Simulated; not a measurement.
All-electron atom: Rf in [Rn] 5f14 6d2 7s2. All-electron calculation, scalar-relativistic Kohn-Sham, Slater X-alpha with alpha = 0.718, spin-polarised, spherical densities, point nucleus; open shells are filled with parallel spins first (spin-orbit coupling, left out, can overturn this in heavy ions). Program: a radial shooting solver on a logarithmic mesh with Libxc functionals.

Radial electron density D(r) = 4 pi r^2 rho(r):

```
   r/bohr * D(r) (the largest magnitude, 213, reaches the edge; | marks zero)
0.0004846 |    *
0.0005687 |     *
0.0006673 |      *
0.0007831 |        *
 0.000919 |          *
 0.001078 |            *
 0.001266 |              *
 0.001485 |                *
 0.001729 |                   *
 0.002029 |                      *
 0.002381 |                         *
 0.002794 |                             *
 0.003279 |                                *
 0.003848 |                                   *
 0.004516 |                                     *
 0.005299 |                                       *
 0.006219 |                                        *
 0.007298 |                                        *
 0.008564 |                                      *
  0.01005 |                                     *
  0.01179 |                                   *
  0.01384 |                                  *
  0.01624 |                                   *
  0.01906 |                                      *
  0.02219 |                                          *
  0.02604 |                                                *
  0.03056 |                                                     *
  0.03586 |                                                      *
  0.04208 |                                                    *
  0.04938 |                                               *
  0.05795 |                                           *
    0.068 |                                           *
   0.0798 |                                                *
  0.09365 |                                                     *
   0.1099 |                                                    *
    0.129 |                                             *
   0.1513 |                                     *
   0.1776 |                                   *
   0.2084 |                                      *
   0.2446 |                                        *
   0.2847 |                                   *
   0.3341 |                         *
   0.3921 |                 *
   0.4601 |              *
     0.54 |              *
   0.6337 |              *
   0.7436 |           *
   0.8727 |        *
    1.024 |      *
    1.202 |    *
     1.41 |  *
    1.655 | *
    1.942 |*
    2.279 |*
    2.675 |*
    3.139 *
    3.654 *
    4.288 *
    5.032 *
    5.905 *
    6.929 *
    8.132 *
    9.543 *
     11.2 *
```

D(r) has 5 maxima, at r = 0.00642, 0.0350, 0.101, 0.239, 0.549 bohr, and minima at 0.0141, 0.0623, 0.173, 0.479 bohr, inside which lie 1.81, 10.67, 30.32, 63.37 electrons.

Run time: the run behind this took 0.44 s (wall time) on one thread (processor not recorded).
